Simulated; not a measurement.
Values are calculated unless marked as measured or tabulated.
The technetium ion Tc20+, configuration [Ar] 3d5. Code: a radial shooting solver on a logarithmic mesh with Libxc functionals. Model: Dirac Kohn-Sham, PBE, spin-unpolarised, spherical densities, finite nucleus; open shells fill j = l - 1/2 first; Fermi nuclear charge, rms radius 4.4112 fm.

Unscreened Slater integrals over Kohn-Sham orbitals (cm^-1). Large and small components are both included.

| integral | value |
|---|---|
| F0(3d5/2,3d5/2) | 558840 |
| F2(3d5/2,3d5/2) | 283450 |
| F4(3d5/2,3d5/2) | 182030 |
| F0(3d5/2,3d3/2) | 560880 |
| F2(3d5/2,3d3/2) | 284150 |
| G2(3d5/2,3d3/2) | 282810 |
| G4(3d5/2,3d3/2) | 181600 |
| F0(3d5/2,3p3/2) | 526200 |
| F2(3d5/2,3p3/2) | 254960 |
| G1(3d5/2,3p3/2) | 284260 |
| G3(3d5/2,3p3/2) | 185900 |
| F0(3d5/2,3p1/2) | 532880 |
| G3(3d5/2,3p1/2) | 190710 |
| F0(3d3/2,3d3/2) | 562940 |
| F2(3d3/2,3d3/2) | 284890 |
| F0(3d3/2,3p3/2) | 527830 |
| F2(3d3/2,3p3/2) | 254870 |
| G1(3d3/2,3p3/2) | 283040 |
| G3(3d3/2,3p3/2) | 185110 |
| F0(3d3/2,3p1/2) | 534580 |
| G1(3d3/2,3p1/2) | 293300 |
| F0(3p3/2,3p3/2) | 506610 |
| F2(3p3/2,3p3/2) | 255740 |
| F0(3p3/2,3p1/2) | 512200 |
| G2(3p3/2,3p1/2) | 257350 |
| F0(3p1/2,3p1/2) | 518040 |

Timing: the calculation behind this took 0.07 s of wall time on one thread (processor not recorded).
